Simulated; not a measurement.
Consider the formal exchange of groups at the Si–O bond: `C[SiH](O)O[SiH3]` + CH₄ → `C[SiH](C)O[SiH3]` + H₂O.

Program: an electronic-structure code. Geometries: PBE0-D4/def2-TZVP. ΔE: electronic, gas phase. CCSD(T)/CBS adds triple-zeta CCSD(T) − MP2 to the extrapolated MP2 energy (def2 sets, frozen cores). This one scheme is used for every species. Functionals use def2-TZVPP. B3LYP here is the variant with VWN-RPA as its local correlation; programs differ in this. Each species was taken in one conformer, which may not be the lowest.

`C[SiH](O)O[SiH3]`:

Cartesian coordinates in Å:
```
C -1.360 1.250 1.110
Si -0.408 0.636 -0.356
O -1.382 -0.032 -1.499
O 0.684 -0.452 0.198
Si 1.925 -1.415 -0.256
H -1.873 0.428 1.618
H -2.108 1.986 0.808
H -0.689 1.719 1.833
H 0.304 1.717 -1.075
H -2.013 -0.699 -1.224
H 1.406 -2.714 -0.759
H 2.784 -1.659 0.929
H 2.729 -0.766 -1.325
```

CH₄:

Z-matrix (Å, degrees):
```
C
H 1 1.090
H 1 1.090 2 109.5
H 1 1.090 2 109.5 3 -120.0
H 1 1.090 2 109.5 3 120.0
```

`C[SiH](C)O[SiH3]`:

```xyz
15

C    -1.773    1.301   -0.168
Si   -0.090    0.621    0.228
C     1.151    1.026   -1.100
O    -0.227   -1.011    0.380
Si    0.506   -2.375    0.888
H    -2.491    1.045    0.615
H    -2.144    0.897   -1.113
H    -1.741    2.391   -0.254
H     0.387    1.173    1.531
H     0.834    0.626   -2.067
H     1.268    2.108   -1.204
H     2.132    0.605   -0.866
H    -0.427   -3.512    0.695
H     1.748   -2.624    0.107
H     0.866   -2.271    2.328
```

H₂O:

Cartesian coordinates in Å:
```
O -0.144 0.359 -0.043
H 0.706 0.110 0.328
H -0.562 -0.469 -0.286
```

```json
{"level": "B3LYP-D4", "ΔE (kcal/mol)": "27.8"}
{"level": "ωB97M-V", "ΔE (kcal/mol)": "27.4"}
{"level": "B3LYP", "ΔE (kcal/mol)": "28.9"}
{"level": "HF/def2-TZVPP", "ΔE (kcal/mol)": "31.1"}
{"level": "MP2/def2-TZVPP", "ΔE (kcal/mol)": "27.5"}
{"level": "CCSD/def2-TZVPP", "ΔE (kcal/mol)": "27.6"}
{"level": "HF/def2-QZVPP", "ΔE (kcal/mol)": "31.1"}
{"level": "MP2/def2-QZVPP", "ΔE (kcal/mol)": "27.1"}
```

Problem. What does CCSD(T)/CBS give? (An estimate is asked.)

Solution. The calculation gave: +26.6 kcal/mol. The listed levels differ from it by 1.2, 0.8, 2.3, 4.5, 0.9, 1.0, 4.5, 0.5 kcal/mol.

Largest T1 diagnostic among the species: 0.011.

In def2-TZVPP, CCSD(T) changes the Hartree–Fock value by −3.8 kcal/mol (the triples alone add −0.3 kcal/mol) and MP2 changes it by −3.6 kcal/mol. The D4 term adds −1.1 kcal/mol with B3LYP and −0.6 kcal/mol with PBE0; it sums over pairs of atoms, weighted by their polarisabilities, and B3LYP, whose exchange is more repulsive, gets the larger term.

CCSD(T)/CBS has its own doubt, a few kJ/mol and more with outer-core shells, so smaller differences from it don't rank the levels.

Wall-clock times of runs on species here (3 to 15 atoms): B97M-V/def2-TZVPP single point (3 runs), 0.55 to 12 s each on 2 to 4 threads; PBE0-D4/def2-TZVPP single point (4 runs), 0.2 to 7 s each on 2 to 4 threads, plus one NVIDIA H100 GPU for one of the runs; CCSD(T)/def2-QZVPP single point (2 runs), 1.4 to 4.8 s each on 2 threads; CCSD(T)/def2-TZVPP single point (4 runs), 0.3 s to 4.8 min each on 2 to 4 threads, plus one NVIDIA H100 GPU for one of the runs; wB97M-V/def2-TZVPP single point (4 runs), 0.55 to 16 s each on 2 to 4 threads, plus one NVIDIA H100 GPU for one of the runs; MP2/def2-QZVPP single point (2 runs), 9.5 to 33 s each on 2 to 4 threads, plus one NVIDIA H100 GPU for one of the runs. They ran on AMD EPYC 7R13 or Arm Neoverse V1 (where recorded). Some hosts and some GPUs were shared, so the times are rough. The program was a development build.
